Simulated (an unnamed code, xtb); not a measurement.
GFN2-xTB against PBE0-D3(BJ) for C2Ge2, multiplicity 1. Each level is taken at its own relaxed geometries (xtb for GFN2-xTB; the unnamed code for the rest; where no basis is named, def2-TZVP; DFT functionals carry a dispersion term only where D3 is named).

The structure compared is the lowest at PBE0-D3(BJ) among those that both levels reach and that pass the checks made (modes over 15 cm⁻¹, clear bonding, no singlet with degenerate open orbitals and, where defined, T1 under 0.022 for singlets or 0.03 for open shells and <S²> within 0.1 of the pure value). Its geometry at PBE0-D3(BJ):

```xyz
4

Ge     0.1672     0.0826     1.3944
C      0.9739    -1.0373    -0.1742
Ge    -1.2253     1.1570    -0.5882
C      0.0840    -0.2023    -0.6320
```
Charge 0, spin multiplicity 1.

```tsv
quantity	GFN2-xTB	PBE0-D3(BJ)	GFN2-xTB − PBE0-D3(BJ)
mean C–C bond (Å)	1.305	1.303	+0.001
shortest C–Ge bond (Å)	1.885	1.888	-0.003
longest C–Ge bond (Å)	2.070	2.089	-0.020
mean Ge–Ge bond (Å)	2.612	2.650	-0.039
highest mode (cm⁻¹)	1614	1629	-15
harmonic zero-point energy (kcal/mol)	4.94	5.06	-0.12
```

From some starts the two end differently, for example:
- centred triangle, atoms in the order Ge-C-Ge-C: GFN2-xTB gives planar, 5 bonds (2 C with 3 neighbours, 2 Ge with 2 neighbours) [Ge]1=[C]2[Ge]=[C]12 (D2h minimum); PBE0-D3(BJ) gives three-dimensional, 5 bonds (2 C with 2 neighbours, 2 Ge with 3 neighbours) (C2v minimum, +96.2 kcal/mol above the structure compared).

The ab initio and DFT runs are restricted. Only some starts were tried; other isomers or loose complexes may lie lower. Modes are matched by rank, not by symmetry. 

PBE0-D3(BJ) is itself an approximate functional, so these are differences between two approximations. Differences are taken before rounding.
The multiplicity was held at 1; other spin states were not compared, and one may lie lower.
Bonds are judged by distance (1.2 times the sum of covalent radii, 1.32 for bridging hydrogen, 1.5 where pieces are held stiffly; atoms across a flat four-ring of two O, N, S or halogen bridges, and doubly bridged s-block atoms, are not joined).
